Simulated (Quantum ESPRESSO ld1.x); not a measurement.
The numbers below are computed, except where a source is named.
Cf4+, 94 electrons, occupied as [Rn] 5f8 (the NIST ground configuration).

Level of theory: non-relativistic Kohn-Sham, LDA (Slater exchange, VWN5 correlation), spin-polarised, spherical densities, point nucleus; open shells are filled with parallel spins first; relativity is left out, which matters for an element this heavy (ld1.x of Quantum ESPRESSO 7.5).

Energy parts (eV):
| part | energy |
|---|---|
| total | -811113.46 |
| kinetic | 810904.98 |
| electron-nucleus | -1920605.18 |
| Hartree | 311397.63 |
| exchange-correlation | -12810.88 |

Orbitals (lengths in bohr, moments of r in powers of bohr; r(90%) holds 90 % of the orbital's charge):
orbital,occ.,eigenvalue (eV),<1/r>,<r^4>,r(90%)
1s up,1,-114529,97.40,2.544e-07,0.0274
1s down,1,-114529,97.40,2.544e-07,0.0274
2s up,1,-20160.5,23.16,0.00003938,0.0986
2s down,1,-20160.4,23.16,0.00003938,0.0986
2p up,3,-19553.8,23.22,0.00002430,0.0874
2p down,3,-19553.7,23.22,0.00002430,0.0874
3s up,1,-5219.98,9.170,0.001242,0.232
3s down,1,-5218.84,9.171,0.001242,0.232
3p up,3,-4917.98,9.142,0.001069,0.224
3p down,3,-4916.92,9.143,0.001069,0.224
3d up,5,-4351.81,9.102,0.0006727,0.201
3d down,5,-4350.99,9.103,0.0006726,0.201
4s up,1,-1391.81,4.205,0.02296,0.479
4s down,1,-1391.17,4.205,0.02293,0.478
4p up,3,-1249.19,4.134,0.02327,0.481
4p down,3,-1248.52,4.135,0.02323,0.481
4d up,5,-981.859,3.995,0.02334,0.484
4d down,5,-981.124,3.995,0.02328,0.484
4f up,7,-608.694,3.783,0.02168,0.476
4f down,7,-607.700,3.783,0.02160,0.476
5s up,1,-340.492,1.999,0.3750,0.959
5s down,1,-336.783,2.003,0.3731,0.958
5p up,3,-282.817,1.912,0.4427,1.00
5p down,3,-279.010,1.916,0.4409,1.00
5d up,5,-180.463,1.718,0.6730,1.12
5d down,5,-176.501,1.721,0.6738,1.12
5f up,7,-59.5701,1.294,2.537,1.55
5f down,1,-55.8091,1.283,2.767,1.58
6s up,1,-80.2899,0.8753,8.321,2.09
6s down,1,-78.0161,0.8621,8.761,2.11
6p up,3,-63.0240,0.7909,12.41,2.31
6p down,3,-61.1781,0.7761,13.21,2.35

The highest occupied level is 5f down at -55.809 eV. Spin moment in Bohr magnetons: 6. Summed over all electrons, <r^2> = 47.80 bohr^2, which gives a Langevin (diamagnetic) susceptibility term of -37.9 x 10^-6 cm^3/mol. For comparison, the ionisation energy in NIST's Atomic Spectra Database is 52 eV (theoretical). In exact Kohn-Sham theory the highest level is minus the ionisation energy, but local and semilocal functionals leave it too shallow, through self-interaction and a potential that decays too fast; potentials with the right tail come closer. The density falls to 0.001 e/bohr^3 at r = 3.29 bohr.

Run time: the run behind this took 1 s on one thread (processor not recorded).
